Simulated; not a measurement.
Basis-set extrapolation for C10H22S (`CC(C)CCSCCC(C)C`) (PBE0-D4/def2-TZVP geometry, frozen core). Multiplicity 1, RHF reference.

```
                      def2-TZVPP   def2-QZVPP
                 HF  -789.180130  -789.209645
    MP2 correlation    -1.946018    -2.070548
CCSD(T) correlation    -2.151211      not run
```

Energies in hartree. Use E(X) = E(∞) + A·exp(−7.88·√X) for Hartree–Fock and E(X) = E(∞) + B·X^(−2.97) for correlation, with X = 3 and 4, and add CCSD(T) minus MP2 of the smaller set to the MP2 limit.

What is the CCSD(T) energy at the basis-set limit?

HF limit: -789.209645 + (-0.029515) × 0.13774 = -789.21371. MP2 limit: -2.070548 + (-0.124530) × 0.74074 = -2.16279. Higher-order term: -2.151211 − (-1.946018) = -0.20519. Total: -791.58169 hartree, 657.3 kJ/mol below CCSD(T)/def2-TZVPP.

Wall-clock time of a run on this molecule: CCSD(T)/def2-TZVPP single point, 1.7 min. It ran on one NVIDIA H100 GPU, with 11 threads of AMD EPYC 7R13. Shared host; development build.
